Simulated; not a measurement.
Neutral terbium, configuration [Xe] 4f9 6s1 5d1 (not the ground configuration). Method: non-relativistic Kohn-Sham, LDA (Slater exchange, Perdew-Wang correlation), spin-polarised, spherical densities, point nucleus; open shells are filled with parallel spins first (spin-orbit coupling, left out, can overturn this in heavy ions); relativity is left out, which matters for an element this heavy; computed with a radial shooting solver on a logarithmic mesh with Libxc functionals.

X-ray form factor f0, the Fourier transform of the density (f0(0) = 65):

sin(theta)/lambda (1/angstrom),f0 (electrons)
0.05,63.687
0.1,60.762
0.15,57.364
0.2,53.814
0.25,50.276
0.3,46.909
0.4,40.998
0.5,36.134
0.6,32.034
0.8,25.501
1,20.931
1.25,17.365
1.5,15.068
2,11.432

Time and hardware: the run behind this took 0.28 s (wall time) on one thread (processor not recorded).
